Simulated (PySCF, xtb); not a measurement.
Al(H)2(Cl)(MeCN) (C₂H₅AlClN), SMILES CC#N.[AlH2][Cl] (of its parts, which are bonded in the computed structure), neutral, multiplicity 1.

xtb with GFN2-xTB at its own geometry gives an orbital gap of 2.40 eV and a dipole moment of 8.46 D.

Coordinates come from a B3LYP-D3(BJ)/def2-SVP optimisation. The structure was generated by enumeration; whether it is a known compound was not checked.

What does ωB97X/def2-TZVP (PySCF) give? (An estimate is asked for; the answer gives what the named calculation found.)

gap 10.77 eV (levels -9.67 and 1.10 eV), dipole 9.18 D.
